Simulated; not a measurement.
The numbers below are computed, except where a source is named.
All-electron atom: O2+ in [He] 2s1 2p2 3s1 (not the ground configuration).

Code: a radial shooting solver on a logarithmic mesh with Libxc functionals. Model: Dirac Kohn-Sham, XLYP, spin-unpolarised, spherical densities, finite nucleus; open shells fill j = l - 1/2 first; Fermi nuclear charge, rms radius 2.6991 fm.

Energy parts (eV):
part                     energy
total                 -1947.685
kinetic                1947.189
electron-nucleus      -4360.361
Hartree                 655.164
exchange-correlation   -189.676

Orbitals (lengths in bohr, moments of r in powers of bohr; r(max) is where P^2 peaks):
1s1/2: occ. 2; eigenvalue (eV) -574.9586; <1/r> 7.650; r(max) 0.1289; <r> 0.1990; small-component weight 7.78e-04
2s1/2: occ. 1; eigenvalue (eV) -68.3601; <1/r> 1.473; r(max) 0.8103; <r> 0.9901; small-component weight 1.14e-04
2p1/2: occ. 2; eigenvalue (eV) -53.8596; <1/r> 1.386; r(max) 0.7069; <r> 0.9369; small-component weight 1.03e-04
2p3/2: occ. 0; eigenvalue (eV) -53.7987; <1/r> 1.384; r(max) 0.7077; <r> 0.9379; small-component weight 1.03e-04
3s1/2: occ. 1; eigenvalue (eV) -18.0889; <1/r> 0.4853; r(max) 2.602; <r> 2.889; small-component weight 2.72e-05
3p1/2: occ. 0; eigenvalue (eV) -14.7996; <1/r> 0.4428; r(max) 2.768; <r> 3.098; small-component weight 2.35e-05
3p3/2: occ. 0; eigenvalue (eV) -14.7904; <1/r> 0.4424; r(max) 2.770; <r> 3.100; small-component weight 2.35e-05

The highest occupied level is 3s1/2 at -18.089 eV. The configuration is held as typed, so some empty levels lie below it. The density falls to 0.001 e/bohr^3 at r = 3.92 bohr. The electron density at the nucleus is 319.5 e/bohr^3. Summed over all electrons, <r^2> = 12.95 bohr^2, which gives a Langevin (diamagnetic) susceptibility term of -10.3 x 10^-6 cm^3/mol.

Timing: the calculation behind this took 0.07 s of wall time on one thread (processor not recorded).
